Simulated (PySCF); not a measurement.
Species: `CC#C[Si@@H]1C[Si@@H](F)C1=O`. The columns A, B, C and D hold Mulliken, IAO, Hirshfeld and ESP-fitted charges (e) of one PBE0/pcSseg-1 density (PySCF), in a shuffled order. Coordinates in Å (GFN2-xTB); the density's dipole moment is (-2.84, 2.51, 1.48) D.

| atom | x | y | z | A | B | C | D |
| --- | --- | --- | --- | --- | --- | --- | --- |
| C1 | -3.762 | 0.293 | -0.105 | -0.159 | -0.441 | -0.090 | -0.565 |
| C2 | -2.380 | -0.073 | 0.100 | -0.105 | +0.022 | -0.014 | +0.286 |
| C3 | -1.227 | -0.377 | 0.282 | -0.441 | -0.383 | -0.189 | -0.534 |
| Si4 | 0.540 | -0.840 | 0.490 | +0.820 | +0.829 | +0.358 | +0.606 |
| C5 | 1.708 | 0.644 | 0.882 | -0.894 | -0.865 | -0.259 | -0.660 |
| Si6 | 2.870 | 0.394 | -0.610 | +1.049 | +1.130 | +0.438 | +0.683 |
| F7 | 4.184 | -0.412 | -0.111 | -0.421 | -0.531 | -0.208 | -0.323 |
| C8 | 1.549 | -0.920 | -1.200 | -0.242 | -0.102 | 0.000 | +0.141 |
| O9 | 1.366 | -1.503 | -2.238 | -0.292 | -0.317 | -0.201 | -0.362 |
| H10 | -3.822 | 1.299 | -0.518 | +0.156 | +0.178 | +0.066 | +0.194 |
| H11 | -4.301 | 0.265 | 0.841 | +0.157 | +0.178 | +0.066 | +0.193 |
| H12 | -4.230 | -0.404 | -0.801 | +0.159 | +0.180 | +0.067 | +0.196 |
| H13 | 0.689 | -2.014 | 1.349 | -0.051 | -0.100 | -0.060 | -0.092 |
| H14 | 2.208 | 0.587 | 1.846 | +0.181 | +0.175 | +0.044 | +0.173 |
| H15 | 1.189 | 1.599 | 0.870 | +0.180 | +0.174 | +0.043 | +0.168 |
| H16 | 3.412 | 1.471 | -1.412 | -0.098 | -0.126 | -0.062 | -0.103 |

Problem. Which column most likely holds the ESP-fitted charges?

Solution. D. Σ q r misses the density's dipole by 0.04 D (D), 0.61 D (B), 1.20 D (C), 1.67 D (A). Charges fitted to the outside potential are the only set here that is tied to the molecule's multipoles.

Problem. And the Hirshfeld charges?

Solution. C. The mean sizes are 0.135 e (C), 0.330 e (D), 0.338 e (A), 0.358 e (B), and Hirshfeld charges are commonly the smallest of these schemes.

As computed, A = Mulliken, B = IAO, C = Hirshfeld, D = ESP-fitted. Hydrogens on carbon: Mulliken +0.16 to +0.18, IAO +0.17 to +0.18, Hirshfeld +0.04 to +0.07, ESP-fitted +0.17 to +0.20 e.

The IAO scheme projects the occupied orbitals on a minimal set of polarised atomic orbitals and counts the electrons in each atom's part of it. The ESP scheme is a least-squares fit of atom-centred charges to the potential on four shells outside the van der Waals surface, with the total charge fixed.

Isolated species at its GFN2-xTB geometry (one conformer only).

The PBE0/pcSseg-1 NMR shielding run behind this (16 atoms in its input) took 55 s of wall time on one thread of Arm Neoverse V1, with a peak memory of 0.93 GiB. The host was shared, so the time is rough.
